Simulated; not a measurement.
Reaction (ligand exchange at a B–C bond): `B/C=C/CF` + `COC(O)S` → `BSC(O)OC` + `C=CCF`

Isolated molecules relaxed with PBE0-D4/def2-TZVP; ΔE leaves out vibrations. CCSD(T)/CBS adds triple-zeta CCSD(T) − MP2 to the extrapolated MP2 energy (def2 sets, frozen cores). This one scheme is used for every species. DFT in def2-TZVPP. B3LYP here is the variant with VWN-RPA as its local correlation; programs differ in this. Each species was taken in one conformer, which may not be the lowest.

| level | ΔE (kJ/mol) | difference from CCSD(T)/CBS |
| --- | --- | --- |
| PBE-D4 | -88.5 | -6.6 |
| PBE0-D4 | -84.0 | -2.1 |
| B3LYP-D4 | -80.9 | 1.0 |
| ωB97X-V | -78.2 | 3.7 |
| ωB97M-V | -79.0 | 2.9 |
| B2PLYP | -79.2 | 2.7 |
| PBE | -86.4 | -4.5 |
| r2SCAN | -85.6 | -3.7 |
| MP2/def2-TZVPP | -82.1 | -0.2 |
| SCS-MP2/def2-TZVPP | -77.8 | 4.1 |
| CCSD/def2-TZVPP | -77.6 | 4.3 |
| CCSD(T)/def2-TZVPP | -81.6 | 0.3 |
| HF/def2-QZVPP | -62.7 | 19.2 |
| MP2/def2-QZVPP | -82.0 | -0.1 |
| HF/CBS(def2) | -62.6 | 19.3 |
| CCSD/CBS(def2) | -77.8 | 4.1 |
| CCSD(T)/CBS | -81.9 | 0 |

Largest T1 diagnostic among the species: 0.014.

In def2-TZVPP, CCSD(T) changes the Hartree–Fock value by −18.3 kJ/mol (the triples alone add −4.1 kJ/mol) and MP2 changes it by −18.7 kJ/mol. The D4 term adds −3.4 kJ/mol with B3LYP and −1.9 kJ/mol with PBE0; it sums over pairs of atoms, weighted by their polarisabilities, and B3LYP, whose exchange is more repulsive, gets the larger term.

CCSD(T)/CBS has its own doubt, a few kJ/mol and more with outer-core shells, so smaller differences from it don't rank the levels.

Wall-clock times of runs on species here (9 to 13 atoms): PBE-D4/def2-TZVPP single point (4 runs), 1.2 to 6 s each on 2 to 4 threads, plus one NVIDIA H100 GPU for one of the runs; PBE0-D4/def2-TZVP vibrational analysis, 89 s on 2 threads. They ran on various AMD EPYC, Arm Neoverse and Intel Xeon processors. The hosts and some GPUs were shared with other jobs. The program was a development build.
